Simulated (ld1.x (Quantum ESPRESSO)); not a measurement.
**Before and after: TM potential for polonium (Po)**

- Element: polonium
- Generator: ld1.x (Quantum ESPRESSO) 7.5
- Type: norm-conserving Troullier–Martins (Kleinman–Bylander form)
- Functional: LDA (PZ)
- Relativity: scalar-relativistic
- Frozen core: [Xe] 4f14
- Valence charge: 16
- Reference configuration: 5d10 6s2 6p2 (charge +2)
- Partial waves: 6s (bound): rc 1.50 bohr; 6p (bound): rc 1.60 bohr; 5d (bound): rc 1.00 bohr
- Local potential: the d channel
- Core correction: Bessel-smoothed model core, default radius (core density twice the valence density)

All-electron outer shells of the reference configuration (LDA (PZ), scalar-relativistic, ld1.x):

```
shell  level (eV)  outermost node (bohr)  outermost maximum (bohr)
   5p     -124.69                   0.47                      0.83
   5d      -51.63                   0.50                      0.99
   6s      -34.35                   0.95                      1.77
   6p      -21.48                   1.10                      2.16
```

Change: reference 5d10 6s2 6p4.

Cutoffs: the cutoffs (Ry, on a coarse ladder) from which the occupation-weighted sum of valence levels, in a spherical-Bessel basis at the reference potential, stays within 10 and 1 mRy of its value at 400 Ry; they do not see the model core or the augmentation charge, which bear on the density cutoff. Errors are all-electron minus pseudo energies relative to the spin-unpolarised reference configuration.

**Question.** What does the change do?

**Answer.** The potential gets neither clearly harder nor softer (140 Ry and 260 Ry → 160 Ry and 260 Ry); both files keep a bound ghost (p, s); the range in which the s phases agree widens (upper end 3.8 → at the end of the scan); the range in which the p phases agree widens (upper end -0.7 → 0.5).

| quantity | base | changed |
| --- | --- | --- |
| cutoff, loose | 140 Ry | 160 Ry |
| cutoff, tight | 260 Ry | 260 Ry |
| loose cutoff by channel (10 mRy a level) | s 40 Ry, p 80 Ry, d 50 Ry | s 35 Ry, p 70 Ry, d 50 Ry |
| bound ghosts | s, p | s, p |
| largest error over its own tests, meV | -192 | -95 |
| s: phases at 1.76 bohr within 0.05 rad from the reference energy up to (Ry; the scan ends near 5) | 3.8 | to the end of the scan |
| p: phases at 1.76 bohr within 0.05 rad from the reference energy up to (Ry; the scan ends near 5) | -0.7 | 0.5 |
| d: phases at 1.76 bohr within 0.05 rad from the reference energy up to (Ry; the scan ends near 5) | 3.3 | 4.7 |

 A true bound ghost makes a file unfit for plane-wave use even where its test errors are small: the radial tests pick states by their node count and pass the ghost by.

The phases are scanned on a grid, which can step over a narrow ghost, so a range of agreement may be shorter than given.

Of two timed runs behind this, the shorter needed 1.7 s of wall time and the longer 2.5 s, on one thread (processor not recorded).
